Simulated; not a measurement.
Results of a calculation; reference values are marked as such.
Ionisation ladder of radium, from Ra to Ra21+. Each ion is in the ground configuration listed by NIST, and IE = E(next ion) - E(this ion). Level of theory: scalar-relativistic Kohn-Sham, r2SCAN, spin-polarised, spherical densities, finite nucleus; open shells are filled with parallel spins first (spin-orbit coupling, left out, can overturn this in heavy ions); meta-GGA in the generalised Kohn-Sham scheme; Fermi nuclear charge, rms radius 5.7211 fm (a radial shooting solver on a logarithmic mesh with Libxc functionals).

\begin{tabular}{lrrrrrrrrr}
species & configuration & E (hartree) & IE, Delta-SCF (eV) & -e(HOMO) (eV) & HOMO & <r> HOMO (bohr) & IE, NIST (eV) & kind & error (eV) \\ \hline
Ra & [Rn] 7s2 & -24965.9348 & 5.001 & 3.325 & 7s & 4.82 & 5.278 & exp. & -0.278 \\
Ra+ & [Rn] 7s1 & -24965.7510 & 9.974 & 8.061 & 7s up & 4.32 & 10.147 & exp. & -0.173 \\
Ra2+ & [Rn] & -24965.3845 & 33.950 & 29.107 & 6p & 2.06 & 31 & theory & +2.950 \\
Ra3+ & [Hg] 6p5 & -24964.1368 & 43.821 & 38.877 & 6p down & 1.99 & 41 & theory & +2.821 \\
Ra4+ & [Hg] 6p4 & -24962.5264 & 53.701 & 48.816 & 6p down & 1.94 & 53 & theory & +0.801 \\
Ra5+ & [Hg] 6p3 & -24960.5530 & 68.696 & 63.112 & 6p up & 1.88 & 64 & theory & +4.696 \\
Ra6+ & [Hg] 6p2 & -24958.0284 & 79.968 & 74.371 & 6p up & 1.83 & 82 & theory & -2.032 \\
Ra7+ & [Hg] 6p1 & -24955.0896 & 91.071 & 85.629 & 6p up & 1.79 & 97 & theory & -5.929 \\
Ra8+ & [Hg] & -24951.7428 & 127.07 & 120.87 & 6s & 1.52 & 124 & theory & +3.1 \\
Ra9+ & [Xe] 4f14 5d10 6s1 & -24947.0732 & 142.47 & 136.15 & 6s up & 1.50 & 140 & theory & +2.5 \\
Ra10+ & [Xe] 4f14 5d10 & -24941.8377 & 209.26 & 198.49 & 5d & 0.958 & 205 & theory & +4.4 \\
Ra11+ & [Xe] 4f14 5d9 & -24934.1477 & 231.29 & 220.33 & 5d down & 0.944 & 227 & theory & +4.3 \\
Ra12+ & [Xe] 4f14 5d8 & -24925.6479 & 253.73 & 242.58 & 5d down & 0.930 & 250 & theory & +3.7 \\
Ra13+ & [Xe] 4f14 5d7 & -24916.3235 & 276.50 & 265.22 & 5d down & 0.917 & 274 & theory & +2.5 \\
Ra14+ & [Xe] 4f14 5d6 & -24906.1625 & 299.36 & 288.11 & 5d down & 0.904 & 299 & theory & +0.4 \\
Ra15+ & [Xe] 4f14 5d5 & -24895.1611 & 331.82 & 319.85 & 5d up & 0.892 & 324 & theory & +7.8 \\
Ra16+ & [Xe] 4f14 5d4 & -24882.9670 & 356.35 & 344.22 & 5d up & 0.881 & 356 & theory & +0.4 \\
Ra17+ & [Xe] 4f14 5d3 & -24869.8712 & 381.23 & 368.94 & 5d up & 0.871 & 382 & theory & -0.8 \\
Ra18+ & [Xe] 4f14 5d2 & -24855.8614 & 406.38 & 393.99 & 5d up & 0.860 & 409 & theory & -2.6 \\
Ra19+ & [Xe] 4f14 5d1 & -24840.9272 & 431.61 & 419.25 & 5d up & 0.849 & 435 & theory & -3.4 \\
Ra20+ & [Xe] 4f14 & -24825.0658 & 566.11 & 552.49 & 5p & 0.760 & 570 & theory & -3.9 \\
Ra21+ & [Kr] 4d10 4f14 5s2 5p5 & -24804.2618 & 593.93 & 580.50 & 5p down & 0.753 & 600 & theory & -6.1 \\
\end{tabular}

Reference values: NIST Atomic Spectra Database (exp. = measured, semi-emp. = semi-empirical, theory = theoretical value adopted there). Errors are taken from the NIST values before rounding. The ionisation energy per charge of the ion left behind rises most, in proportion, at Ra2+ ([Rn]), from 4.987 to 11.317 eV. Open shells are spherical and high-spin; term and fine-structure splittings are not resolved. Spin-orbit splitting is averaged out at the scalar-relativistic level.

Timing: 23 timed runs behind this needed 0.27 to 0.41 s of wall time each (median 0.3 s), on one thread (processor not recorded).
